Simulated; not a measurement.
I III, 51 electrons, occupied as [Kr] 4d10 5s2 5p3.

All-electron calculation, Dirac Kohn-Sham, PBEsol, spin-unpolarised, spherical densities, point nucleus; open shells are shared between the two j in proportion to 2j + 1. Program: a radial shooting solver on a logarithmic mesh with Libxc functionals.

Energy parts (hartree):
| part | energy |
|---|---|
| total | -7114.90926 |
| kinetic | 7541.29228 |
| electron-nucleus | -17257.66068 |
| Hartree | 2779.41239 |
| exchange-correlation | -177.95325 |

Orbitals (lengths in bohr, moments of r in powers of bohr; r(max) is where P^2 peaks):
orbital  occ.  eigenvalue (hartree)   <1/r>   r(max)  small-component weight
1s1/2       2             -1211.449   56.82  0.01754                3.81e-02
2s1/2       2             -187.7584   13.26  0.09929                8.14e-03
2p1/2       2             -176.2309   13.24  0.07614                8.17e-03
2p3/2       4             -165.2607   12.21  0.08094                7.76e-03
3s1/2       2             -38.49031   4.727   0.2860                2.41e-03
3p1/2       2             -33.72385   4.639   0.2723                2.35e-03
3p3/2       4             -31.65963   4.385   0.2831                2.24e-03
3d3/2       4             -23.25533   4.240   0.2299                2.12e-03
3d5/2       6             -22.82108   4.175   0.2330                2.09e-03
4s1/2       2              -7.37113   1.902   0.6807                6.91e-04
4p1/2       2              -5.70727   1.792   0.6985                6.29e-04
4p3/2       4              -5.30357   1.709   0.7230                5.93e-04
4d3/2       4              -2.62791   1.458   0.7732                4.51e-04
4d5/2       6              -2.56454   1.437   0.7819                4.42e-04
5s1/2       2              -1.32509  0.6983    1.672                1.29e-04
5p1/2       1              -0.93435  0.6020    1.882                9.80e-05
5p3/2       2              -0.88632  0.5775    1.954                9.16e-05
6s1/2       0              -0.39840  0.2955    4.061                3.06e-05

The highest occupied level is 5p3/2 at -24.118 eV. The density falls to 0.001 e/bohr^3 at r = 3.90 bohr.

Run time: the run behind this took 0.14 s (wall time) on one thread (processor not recorded).
